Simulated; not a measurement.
Species: Lr5+. Configuration: [Xe] 4f14 5d9 5f13 6s2 6p6 (not the ground configuration). Method: scalar-relativistic Kohn-Sham, r2SCAN, spin-polarised, spherical densities, finite nucleus; open shells are filled with parallel spins first (spin-orbit coupling, left out, can overturn this in heavy ions); meta-GGA in the generalised Kohn-Sham scheme; Fermi nuclear charge, rms radius 5.95 fm (estimated from 0.836 A^(1/3) + 0.57 fm); computed with a radial shooting solver on a logarithmic mesh with Libxc functionals.

Radial electron density D(r) = 4 pi r^2 rho(r):

```
   r/bohr * D(r) (the largest magnitude, 209, reaches the edge; | marks zero)
 0.000868 |        *
 0.001158 |            *
 0.001556 |                *
 0.002076 |                      *
 0.002769 |                            *
 0.003693 |                                  *
 0.004925 |                                      *
 0.006569 |                                        *
 0.008762 |                                      *
  0.01169 |                                   *
  0.01571 |                                  *
  0.02096 |                                        *
  0.02795 |                                                  *
  0.03728 |                                                      *
  0.04972 |                                               *
  0.06632 |                                           *
  0.08845 |                                                   *
    0.118 |                                                  *
   0.1586 |                                    *
   0.2115 |                                      *
   0.2821 |                                     *
   0.3763 |                   *
   0.5019 |              *
   0.6694 |             *
   0.8928 |        *
    1.191 |    *
    1.601 | *
    2.135 *
    2.848 *
    3.799 *
```

D(r) has 5 maxima, at r = 0.00668, 0.0355, 0.102, 0.244, 0.548 bohr, and minima at 0.0143, 0.0632, 0.176, 0.490 bohr, inside which lie 1.80, 10.67, 30.28, 63.36 electrons.

Time and hardware: the run behind this took 0.31 s on one thread (processor not recorded).
